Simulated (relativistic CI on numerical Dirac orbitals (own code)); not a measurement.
**Radial parameters of Lv LXXII**

These numbers are calculated, not measured: Dirac-Coulomb-Breit CI, separate exchange-only KLI orbitals for each configuration, model QED (radiative potential, 1s self-energy scaled to tabulated hydrogen-like ionisation energies up to Z = 110 and extrapolated), unscaled Slater integrals (own radial code, finite nucleus).

Slater integrals F^k, G^k are unscaled and averaged over j, outside the closed core [Ar] 3d10; ζ comes from projecting the Hamiltonian with its Breit term on Σ l·s of the shell.

- 4s2 4p6 4d9: ζ(4d) = 580740 cm⁻¹; <r>(4d) = 0.2277, <r^2>(4d) = 0.05952 (bohr units).
- 4s2 4p6 4d8 4f: F^2(4d,4d) = 433860, F^4(4d,4d) = 295170, ζ(4d) = 580320, F^2(4d,4f) = 440300, F^4(4d,4f) = 284470, G^1(4d,4f) = 418290, G^3(4d,4f) = 297610, G^5(4d,4f) = 221490, ζ(4f) = 132400 cm⁻¹; <r>(4d) = 0.2278, <r^2>(4d) = 0.05958, <r>(4f) = 0.208, <r^2>(4f) = 0.04878 (bohr units).
- 4s2 4p5 4d10: ζ(4p) = 5.8555e+06 cm⁻¹; <r>(4p) = 0.2226, <r^2>(4p) = 0.05679 (bohr units).

Question: Give the Racah parameters of the d shell in 4s2 4p6 4d8 4f.

Answer: B = F²/49 − 5F⁴/441 = 5508 cm⁻¹ and C = 35F⁴/441 = 23426 cm⁻¹.

Averages of the first 10 configurations, taken without configuration mixing, which lowers the lowest level and can move excited configurations by several eV; other configurations of the list can lie among them:

```
    Configuration  Parity  States  Average energy above the lowest level (eV)
      4s2 4p6 4d9    even      10                                        74.3
   4s2 4p6 4d8 4f     odd     630                                       589.2
     4s2 4p5 4d10     odd       6                                       926.8
   4s2 4p5 4d9 4f    even     840                                      1437.3
      4s 4p6 4d10    even       2                                      1904.1
    4s 4p6 4d9 4f     odd     280                                      2414.6
   4s2 4p6 4d8 5s    even      90                                      1484.3
4s2 4p6 4d7 4f 5s     odd    3360                                      1998.3
   4s2 4p6 4d8 5p     odd     270                                      1914.8
   4s2 4p6 4d8 5d    even     450                                      2295.1
```

Time and hardware: the run behind this took 2.3 s (wall time) on one thread of Intel Xeon Platinum 8375C (Ice Lake). The host was shared with other jobs.
